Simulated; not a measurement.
PBE against PBE0 for WOCl4, multiplicity 1. Each level is taken at its own relaxed geometries (where no basis is named, def2-TZVP with def2 ECPs; DFT functionals carry a dispersion term only where D3 is named).

The structure compared is the lowest at PBE0 among those that both levels reach and that pass the checks made (modes over 15 cm⁻¹, clear bonding, no singlet with degenerate open orbitals and, where defined, T1 under 0.022 for singlets or 0.03 for open shells and <S²> within 0.1 of the pure value). Its geometry at PBE0:

```xyz
6

W      0.0000     0.0000     0.0892
O      0.0000     0.0000     1.7569
Cl     2.2211     0.0000    -0.4615
Cl     0.0000     2.2211    -0.4616
Cl    -2.2211     0.0000    -0.4616
Cl     0.0000    -2.2211    -0.4616
```
Charge 0, spin multiplicity 1.

```
quantity                                                                                                                                                                                        PBE   PBE0  PBE − PBE0
--------------------------------------------------------------------------------------------------------------------------------------------------------------------------------------------  -----  -----  ----------
trigonal bipyramidal, trans Cl/O (C3v) above square pyramidal, O at the apex, trans Cl/Cl, Cl/Cl (C4v) [Cl–W 2.25/2.38 against 2.29 Å; sorted bond angles differing by up to 76°] (kcal/mol)   13.0   13.7        -0.7
mean Cl–W bond (Å)                                                                                                                                                                            2.307  2.288      +0.018
mean O–W bond (Å)                                                                                                                                                                             1.693  1.668      +0.026
highest mode (cm⁻¹)                                                                                                                                                                            1017   1087         -71
harmonic zero-point energy (kcal/mol)                                                                                                                                                          5.27   5.52       -0.25
```

Energy differences are electronic, without zero-point terms. The ab initio and DFT runs are restricted. Only some starts were tried; other isomers or loose complexes may lie lower. Modes are matched by rank, not by symmetry. 

PBE0 is itself an approximate functional, so these are differences between two approximations. Differences are taken before rounding.
Like structures have the same bonds, angles within 12° and torsions within 30°; open shells and d-metal species must also agree within 0.045 Å and 12 % in the top mode, and such a diatomic may not be both longer by over 0.015 Å and stiffer by over 3 % at one level, to screen out the grossest mismatches of electronic state.
Spin–orbit coupling is left out, which matters for heavy atoms.
Bonds are judged by distance (1.2 times the sum of covalent radii, 1.32 for bridging hydrogen, 1.5 where pieces are held stiffly; atoms across a flat four-ring of two O, N, S or halogen bridges, and doubly bridged s-block atoms, are not joined).
